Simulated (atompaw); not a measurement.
# Building the PAW (atompaw) potential for neptunium (PBE, scalar-relativistic).

neptunium, PAW, made with atompaw 4.2.0.5 (PBE, scalar-relativistic). Core [Xe] 4f14 5d10, reference 5f4 6s2 6p6 6d1 7s1.5 7p0 (charge +0.5). Waves: 6s (bound): rc 2.00 bohr; 7s (bound): rc 3.00 bohr; 6p (bound): rc 2.10 bohr; 7p (bound, empty): rc 3.00 bohr; 6d (bound): rc 3.00 bohr; 6d channel at 2.7 Ry: rc 3.00 bohr; 5f (bound): rc 1.25 bohr; 5f channel at 0.35 Ry: rc 3.00 bohr. Local part: troulliermartins scheme with l = 4 at -0.5 Ry, radius 2.00 bohr. Core correction: smooth core density matched at 1.60 bohr. Augmentation charge: gaussian compensation charge, radius 2.30 bohr; PAW radius 3.00 bohr; waves and projectors: custom polynom gramschmidtortho.

All-electron outer shells of the reference configuration (PBE, scalar-relativistic, ld1.x):

```
shell  level (eV)  outermost node (bohr)  outermost maximum (bohr)
   5p     -220.30                   0.40                      0.69
   5d     -107.60                   0.42                      0.78
   6s      -52.91                   0.76                      1.32
   6p      -26.95                   0.87                      1.58
   5f       -7.21                   0.43                      1.02
   7s       -6.79                   1.71                      3.34
   6d       -4.97                   1.05                      2.32
   7p       -3.16                   2.16                      4.62
```

**Question.** Estimate the cutoffs (Ry, on a coarse ladder) from which the occupation-weighted sum of valence levels, in a spherical-Bessel basis at the reference potential, stays within 10 and 1 mRy of its value at 400 Ry.

**Answer.** 100 Ry and 140 Ry.

**Question.** Does the potential have ghost states?

**Answer.** Ghost state, extra bound levels that the all-electron valence spectrum of the same l lacks: s at -26.8 eV. A true bound ghost makes a file unfit for plane-wave use. The logarithmic derivative shows an extra or strongly shifted pseudo pole above the reference energy (p near 0.84 Ry).

**Question.** Is the overlap operator S = 1 + Σ q|β⟩⟨β| positive definite (Bessel basis up to 400 Ry)?

**Answer.** Yes: its lowest eigenvalue is 0.28 (f channel).

**Question.** Which valence shell sets the plane-wave cutoff?

**Answer.** 5f: its level needs 120 Ry to come within 1 mRy, against 15 Ry for 6p.

Run time: the atompaw run behind this took 11 s of wall time on one thread (processor not recorded).
